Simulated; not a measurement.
Born–Oppenheimer molecular dynamics of BBrFH3 (6 atoms, charge 0, multiplicity 1). It starts at the highest image of a converged band, a first-order saddle point between two minima.

Computed with an electronic-structure code, RKS B3LYP/def2-SVP.

* ensemble: NVE (velocity Verlet)
* time step: 0.5 fs
* steps asked: 200
* starting velocities drawn for: 100 K
* seed: 7466

First frame:

```xyz
6
Properties=species:S:1:pos:R:3
B 0.010 -0.174 0.040
F 0.007 0.126 1.549
H 1.063 0.108 -0.453
H -1.063 0.040 -0.444
Br 0.082 -2.335 0.560
H 0.045 -1.048 1.671
```

Problem. What does the run give?

Solution. All steps were run.

| Property | Result |
| --- | --- |
| steps done | 200 |
| time covered | 100 fs |
| mean temperature over the second half | 1727 K |
| spread of the potential energy over the second half | 6.5 meV per atom |
| mean potential energy of the second half above the start | -140.2 meV per atom |

The conserved energy stayed within 0.037 meV per atom of its start (net change 0.015 meV per atom), so the integration is sound. The kinetic energy rose, since the run started high on the potential surface and went downhill. It ends in pieces (BFH2 + BrH), so much of that is their flight and rotation, not heat. A run of 0.1 ps of so small a system gives no equilibrium averages. The orbitals stay closed-shell, which can raise the energy where a bond breaks towards radicals; this wasn't checked here.

Problem. What happens to the structure?

Solution. Between its relaxed ends the band would form B1–Br5, F2–H6 and break B1–F2, Br5–H6. These pairs go: B1–Br5 2.22 → 4.19 Å, F2–H6 1.18 → 5.75 Å, B1–F2 1.54 → 1.32 Å, Br5–H6 1.70 → 1.46 Å. In the last frame they stand as before the step (other bonds may differ from the relaxed reactants and products). It ends as BFH2 + BrH. Pairs count as bonded within 1.25 times the sum of covalent radii (0.12 Å more for H–H). The details hang on the random start.

Problem. How do temperature and energy run in time?

Solution. 
| time (fs) | T (K) | potential energy less start (eV) | conserved less start (meV/atom) |
| --- | --- | --- | --- |
| 0 | 100 | 0.000 | 0.00 |
| 3 | 78 | 0.012 | 0.02 |
| 6 | 79 | 0.011 | 0.02 |
| 9 | 155 | -0.028 | 0.03 |
| 12 | 364 | -0.137 | 0.02 |
| 15 | 641 | -0.280 | 0.00 |
| 18 | 919 | -0.423 | -0.01 |
| 21 | 1111 | -0.523 | -0.03 |
| 24 | 1186 | -0.562 | 0.00 |
| 27 | 1303 | -0.622 | -0.02 |
| 30 | 1387 | -0.666 | -0.01 |
| 33 | 1383 | -0.663 | -0.01 |
| 36 | 1338 | -0.640 | 0.02 |
| 39 | 1392 | -0.668 | 0.00 |
| 42 | 1474 | -0.711 | -0.01 |
| 45 | 1511 | -0.730 | 0.00 |
| 48 | 1521 | -0.734 | 0.01 |
| 51 | 1575 | -0.763 | 0.00 |
| 54 | 1641 | -0.797 | -0.01 |
| 57 | 1640 | -0.796 | 0.00 |
| 60 | 1635 | -0.794 | 0.01 |
| 63 | 1687 | -0.820 | 0.01 |
| 66 | 1762 | -0.860 | -0.02 |
| 69 | 1731 | -0.843 | 0.00 |
| 72 | 1681 | -0.817 | 0.01 |
| 75 | 1705 | -0.830 | 0.02 |
| 78 | 1810 | -0.884 | -0.02 |
| 81 | 1810 | -0.884 | -0.01 |
| 84 | 1734 | -0.845 | 0.01 |
| 87 | 1712 | -0.833 | 0.02 |
| 90 | 1804 | -0.881 | -0.01 |
| 93 | 1862 | -0.911 | -0.02 |
| 96 | 1806 | -0.882 | 0.00 |
| 99 | 1753 | -0.854 | 0.01 |

Time of the run: 3.6 min on 2 threads of Arm Neoverse V2, on a shared host, peak memory 0.17 GiB.
